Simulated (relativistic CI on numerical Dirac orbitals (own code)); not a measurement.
Inner-shell lines of Cs XXXIV

These numbers are calculated, not measured: Dirac-Coulomb-Breit CI, KLI orbitals optimised for each configuration, a model potential for QED, unscaled Slater integrals (own radial code, finite nucleus).

Configuration list (outside the closed core 2s2 2p6 3s2 3p6): 1s²3d⁴, 1s3d⁴4p. Levels of other configurations are missing.

The table holds the strongest lines. The upper levels have an inner-shell vacancy. Auger decay, open to those above the ionisation limit, is not computed, and radiative decays to configurations outside the model are missing too. Absolute energies can be off by a few tenths of a per cent, so close lines can change order. LS names give the leading component, which can be well under half, for lower levels too. Brackets number the levels in order of energy.

| λ (Å) | Upper | Lower | A (s⁻¹) | gA (s⁻¹) |
| --- | --- | --- | --- | --- |
| 0.340727 | 1s3d⁴4p ³G°5 [114] | 1s²3d⁴ ³F4 [4] | 4.13e+14 | 4.54e+15 |
| 0.340716 | 1s3d⁴4p ⁵F°5 [160] | 1s²3d⁴ ³H4 [7] | 3.48e+14 | 3.83e+15 |
| 0.340713 | 1s3d⁴4p ³H°5 [194] | 1s²3d⁴ ³H5 [10] | 3.12e+14 | 3.43e+15 |
| 0.340712 | 1s3d⁴4p ³H°6 [206] | 1s²3d⁴ ³H6 [11] | 2.91e+14 | 3.79e+15 |
| 0.340712 | 1s3d⁴4p ³F°4 [230] | 1s²3d⁴ ³F3 [15] | 3.49e+14 | 3.14e+15 |
| 0.340711 | 1s3d⁴4p ³I°7 [207] | 1s²3d⁴ ³H6 [11] | 4.14e+14 | 6.21e+15 |
| 0.340711 | 1s3d⁴4p ³H°4 [182] | 1s²3d⁴ ³G3 [8] | 3.67e+14 | 3.31e+15 |
| 0.34071 | 1s3d⁴4p ³F°4 [122] | 1s²3d⁴ ³F4 [4] | 3.25e+14 | 2.93e+15 |
| 0.34071 | 1s3d⁴4p ³I°6 [198] | 1s²3d⁴ ³H5 [10] | 3.63e+14 | 4.71e+15 |
| 0.340707 | 1s3d⁴4p ³H°5 [223] | 1s²3d⁴ ³G4 [13] | 3.96e+14 | 4.35e+15 |
| 0.340707 | 1s3d⁴4p ³G°5 [260] | 1s²3d⁴ ³F4 [16] | 4.22e+14 | 4.64e+15 |
| 0.340698 | 1s3d⁴4p ³G°5 [309] | 1s²3d⁴ ³F4 [22] | 3.29e+14 | 3.62e+15 |
| 0.340696 | 1s3d⁴4p ³H°6 [298] | 1s²3d⁴ ¹I6 [20] | 2.95e+14 | 3.84e+15 |
| 0.340695 | 1s3d⁴4p ¹K°7 [299] | 1s²3d⁴ ¹I6 [20] | 4.05e+14 | 6.07e+15 |
| 0.340693 | 1s3d⁴4p ¹G°4 [337] | 1s²3d⁴ ¹F3 [25] | 3.98e+14 | 3.58e+15 |
| 0.340689 | 1s3d⁴4p ³G°5 [374] | 1s²3d⁴ ³F4 [32] | 4.03e+14 | 4.44e+15 |
| 0.340689 | 1s3d⁴4p ¹H°5 [359] | 1s²3d⁴ ¹G4 [27] | 4.01e+14 | 4.41e+15 |
| 0.34068 | 1s3d⁴4p ¹F°3 [390] | 1s²3d⁴ ¹D2 [33] | 4.10e+14 | 2.87e+15 |
| 0.340674 | 1s3d⁴4p ¹G°4 [381] | 1s²3d⁴ ³F4 [32] | 3.32e+14 | 2.99e+15 |
| 0.340672 | 1s3d⁴4p ³G°5 [312] | 1s²3d⁴ ¹I6 [20] | 2.88e+14 | 3.17e+15 |

Time and hardware: the run behind this took 1.1 s (wall time) on one thread (processor not recorded).
